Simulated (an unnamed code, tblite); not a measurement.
Cost and result up the ladder for RuCp2 (C₁₀H₁₀Ru) (21 atoms). Total charge 0; singlet. Geometry: PBE-D4/def2-SVP.

Cartesian coordinates in Å:
```
Ru 0.0000 0.0000 0.0002
C 0.9432 -1.6181 1.1169
C 1.6733 -1.3940 -0.1057
C 0.7790 -1.6381 -1.2097
C -0.5037 -2.0131 -0.6693
C -0.4022 -2.0007 0.7686
H 1.3447 -1.5263 2.1336
H 2.7278 -1.1018 -0.1827
H 1.0336 -1.5644 -2.2741
H -1.3965 -2.2748 -1.2504
H -1.2043 -2.2512 1.4737
C -1.6684 1.3950 0.1598
C -0.9910 1.6037 -1.0954
C 0.3677 1.9908 -0.8094
C 0.5302 2.0214 0.6226
C -0.7282 1.6531 1.2216
H -2.7185 1.1037 0.2852
H -1.4351 1.4991 -2.0930
H 1.1390 2.2325 -1.5511
H 1.4467 2.2904 1.1620
H -0.9374 1.5927 2.2967
```

The unnamed code on 4 threads of Intel Xeon Platinum 8488C on a shared host; xTB runs through tblite. Times are rough, summed over both states, and most runs start from the orbitals of an earlier one. No level here is sound enough to serve as a yardstick. The other state is a doublet.

In the def2 sets Ru takes a core potential; there is no spin–orbit coupling. The xTB rows come from tblite.

Raw xTB energies of ions are shifted by several eV.

```
                            level  functions  wall time  vertical IE (eV)
                         GFN1-xTB         69          –             12.82
                         GFN2-xTB         59          –             11.62
   PBE-D4/def2-TZVP (with forces)        410       21 s              7.37
r2SCAN-D4/def2-TZVP (with forces)        410       69 s              7.28
```

Wall times with 21 atoms in the input: PBE-D4/def2-TZVP single point in the unnamed code (2 runs), 9.5 to 11 s each on 4 threads; r2SCAN-D4/def2-TZVP single point in the unnamed code (2 runs), 14 to 55 s each on 4 threads. They ran on Intel Xeon Platinum 8488C. The machines were shared, and the unnamed code was a development build.
